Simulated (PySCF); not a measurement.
These 2 structures share the formula C7H13Ga. Computed with PySCF, PBE0-D3(BJ)/def2-SVP geometry optimisation, gas phase. Energies are electronic, without zero-point or thermal terms, for one conformer each. No frequencies were run at this level. Point groups hold within 0.08 Å.

Question: Order them by energy at this level, lowest first, and give relative energies in kcal/mol.
A. `[CH2:1]=[CH:2][CH2:3][Ga:4]1[CH2:5][CH2:6][CH2:7][CH2:8]1` with C1–C2–C3–Ga4 -83°, C2–C3–Ga4–C5 96°, C3–Ga4–C5–C6 -158°, Ga4–C5–C6–C7 -36°, C5–C6–C7–C8 52°, C6–C7–C8–Ga4 -36°
B. `[CH2:1]1[CH2:2][CH2:3][Ga:4]([CH:5]2[CH2:6][CH2:7]2)[CH2:8]1` with C3–Ga4–C5–C6 -141°, C8–C1–C2–C3 52°, C1–C2–C3–Ga4 -36°, C2–C3–Ga4–C5 -168°, Ga4–C5–C6–C7 -109°

Answer: A (0.0), B (2.5).

As drawn, the lower has a C=C bond outside aromatic rings, which the higher lacks; the higher has a three-membered ring, which the lower lacks.

| SMILES | E (Eh) | E rel (kcal/mol) | dipole (D) | point group | A, B, C (MHz) |
| --- | --- | --- | --- | --- | --- |
| C=C[CH2][Ga]1[CH2]CC[CH2]1 | -2198.38067 | 0.0 | 0.66 | C1 | 2896, 956.4, 895.6 |
| C1C[CH2][Ga]([CH]2CC2)[CH2]1 | -2198.37664 | 2.5 | 0.82 | C1 | 3858, 906.5, 801.2 |

How do the relative energies change in single points at PBE/pcSseg-1 (no added dispersion term) on the same geometries?

```json
{"SMILES": "C=C[CH2][Ga]1[CH2]CC[CH2]1", "PBE0-D3(BJ)/def2-SVP (kcal/mol)": "0.0", "PBE/pcSseg-1 (kcal/mol)": "0.0", "shift": "0.0"}
{"SMILES": "C1C[CH2][Ga]([CH]2CC2)[CH2]1", "PBE0-D3(BJ)/def2-SVP (kcal/mol)": "2.5", "PBE/pcSseg-1 (kcal/mol)": "5.2", "shift": "+2.7"}
```

Each column counts from its own lowest isomer. The order is unchanged; the largest shift is 2.7 kcal/mol.

As an exercise, what shares would exp(−E/RT) give at 500 K from these electronic energies alone (no entropy, no degeneracies)?

RT = 0.994 kcal/mol: C=C[CH2][Ga]1[CH2]CC[CH2]1 92.7 %, C1C[CH2][Ga]([CH]2CC2)[CH2]1 7.3 %.

Wall times with 21 atoms in the input: PBE/pcSseg-1 NMR shielding (2 runs), 67 s to 1.7 min each; PBE0-D3(BJ)/def2-SVP geometry optimisation (2 runs), 2.4 to 17 min each. They ran on one thread of AMD EPYC 7R43 or Arm Neoverse N1. This isn't a like-for-like benchmark. The hosts were shared with other jobs, which can slow a run.
